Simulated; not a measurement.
Reactions of C2H4BrClSi, SMILES `C=C[SiH](Cl)Br`.

Gas-phase electronic energies from the program, PBE0-D4/def2-TZVP geometries. CBS: MP2 limit from def2 TZ/QZ plus the TZ coupled-cluster correction, frozen cores. This one scheme is used for every species, atoms too. DFT in def2-TZVPP. No spin–orbit coupling; open shells (•) take unrestricted orbitals. Spin–orbit coupling would lower the free atoms: clearly for Br. Bonds to Br are less sure, by a few kJ/mol each and by 10 to 20 or more in all where they break to atoms, as the def2 sets lack core-valence functions. Scalar relativity is left out up to krypton. Each species was taken in one conformer, which may not be the lowest. Close contacts that the SMILES don't draw, and that count in the energies: Br···B 2.50 Å in `B[SiH](Cl)Br`.

| reaction | r2SCAN-D4 (kJ/mol) | CCSD/CBS(def2) (kJ/mol) | CCSD(T)/CBS(def2) (kJ/mol) |
| --- | --- | --- | --- |
| `C=C[SiH](Cl)Br` + `CCO` → `C=COCC` + `Cl[SiH2]Br` | 42 | 54 | 53 |
| `C=C[SiH](Cl)Br` + H–F → `C=C[SiH](F)Br` + HCl | -44 | -42 | -39 |
| `C=C[SiH](Cl)Br` → Br• + `C=C[SiH]Cl`• | 402 | 418 | 428 |
| `C=C[SiH](Cl)Br` + HCl → `C=C[SiH](Cl)Cl` + HBr | -5 | -2 | -2 |
| `C=C[SiH](Cl)Br` + `C=C` → `C=C[SiH](Br)C=C` + HCl | 94 | 92 | 91 |
| `C=C[SiH](Cl)Br` + H₂ → `C=C[SiH2]Cl` + HBr | 84 | 77 | 82 |
| `C=C[SiH](Cl)Br` + BH₃ → `B[SiH](Cl)Br` + `C=C` | 14 | 32 | 28 |
| `C=C[SiH](Cl)Br` + `S[SiH2]Cl` → `C=C[SiH](Cl)S[SiH2]Cl` + HBr | 23 | 28 | 24 |
| `C=C[SiH](Cl)Br` + NH₃ → `C=C[SiH](N)Cl` + HBr | 33 | 33 | 34 |
| `C=C[SiH](Cl)Br` + `CCC` → `C=CCCC` + `Cl[SiH2]Br` | 43 | 41 | 42 |

Largest T1 diagnostic: 0.026, for `C=C[SiH]Cl`•, so its coupled-cluster energy is less sure.

Wall times of runs on species here (2 to 15 atoms): PBE0-D4/def2-TZVPP single point (22 runs), 0.05 to 15 s each on 2 to 4 threads, plus one NVIDIA H100 GPU for 2 of the runs; PBE0-D4/def2-TZVP vibrational analysis (20 runs), 0.15 s to 2.9 min each on 2 to 4 threads, plus one NVIDIA H100 GPU for 2 of the runs. They ran on various AMD EPYC, Arm Neoverse and Intel Xeon processors (where recorded). Some hosts and some GPUs were shared with other jobs. The program was a development build.
